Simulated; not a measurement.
Mo3+, configuration [Kr] 4d3.

Calculated with a radial shooting solver on a logarithmic mesh with Libxc functionals: non-relativistic Kohn-Sham, PBE, spin-polarised, spherical densities, point nucleus; open shells are filled with parallel spins first (spin-orbit coupling, left out, can overturn this in heavy ions); relativity is left out, which matters for an element this heavy.

Energy parts (hartree):
| part | energy |
|---|---|
| total | -3975.22226 |
| kinetic | 3973.41291 |
| electron-nucleus | -9419.63626 |
| Hartree | 1591.33992 |
| exchange-correlation | -120.33883 |

Orbitals (lengths in bohr, moments of r in powers of bohr):
1s up: occ. 1; eigenvalue (hartree) -711.3932; <1/r> 41.48; <r> 0.03630; <r^4> 7.884e-06
1s down: occ. 1; eigenvalue (hartree) -711.3936; <1/r> 41.48; <r> 0.03630; <r^4> 7.884e-06
2s up: occ. 1; eigenvalue (hartree) -99.82858; <1/r> 9.350; <r> 0.1587; <r^4> 0.001497
2s down: occ. 1; eigenvalue (hartree) -99.81316; <1/r> 9.350; <r> 0.1587; <r^4> 0.001497
2p up: occ. 3; eigenvalue (hartree) -92.04166; <1/r> 9.343; <r> 0.1360; <r^4> 0.001005
2p down: occ. 3; eigenvalue (hartree) -92.03054; <1/r> 9.344; <r> 0.1360; <r^4> 0.001005
3s up: occ. 1; eigenvalue (hartree) -17.92794; <1/r> 3.242; <r> 0.4407; <r^4> 0.07632
3s down: occ. 1; eigenvalue (hartree) -17.92062; <1/r> 3.241; <r> 0.4407; <r^4> 0.07621
3p up: occ. 3; eigenvalue (hartree) -14.93675; <1/r> 3.149; <r> 0.4357; <r^4> 0.07929
3p down: occ. 3; eigenvalue (hartree) -14.92815; <1/r> 3.149; <r> 0.4356; <r^4> 0.07911
3d up: occ. 5; eigenvalue (hartree) -9.45979; <1/r> 2.970; <r> 0.4144; <r^4> 0.08231
3d down: occ. 5; eigenvalue (hartree) -9.44605; <1/r> 2.970; <r> 0.4143; <r^4> 0.08192
4s up: occ. 1; eigenvalue (hartree) -3.44347; <1/r> 1.202; <r> 1.126; <r^4> 3.068
4s down: occ. 1; eigenvalue (hartree) -3.36030; <1/r> 1.210; <r> 1.120; <r^4> 3.022
4p up: occ. 3; eigenvalue (hartree) -2.58472; <1/r> 1.092; <r> 1.224; <r^4> 4.518
4p down: occ. 3; eigenvalue (hartree) -2.49595; <1/r> 1.100; <r> 1.218; <r^4> 4.480
4d up: occ. 3; eigenvalue (hartree) -1.26265; <1/r> 0.8259; <r> 1.587; <r^4> 15.04
4d down: occ. 0; eigenvalue (hartree) -1.16964; <1/r> 0.8240; <r> 1.598; <r^4> 15.81
5s up: occ. 0; eigenvalue (hartree) -0.97838; <1/r> 0.4754; <r> 2.735; <r^4> 99.83
5s down: occ. 0; eigenvalue (hartree) -0.91423; <1/r> 0.4696; <r> 2.757; <r^4> 103.6
5p up: occ. 0; eigenvalue (hartree) -0.77083; <1/r> 0.4151; <r> 3.119; <r^4> 169.9

The highest occupied level is 4d up at -34.358 eV. Virial ratio -V/T = 2.00046. The spin density at the nucleus is -1.467 e/bohr^3 (1s -0.010, 2s -0.389, 3s 0.168, 4s -1.236). Spin moment in Bohr magnetons: 3.

Timing: the calculation behind this needed 0.22 s on one thread (processor not recorded).
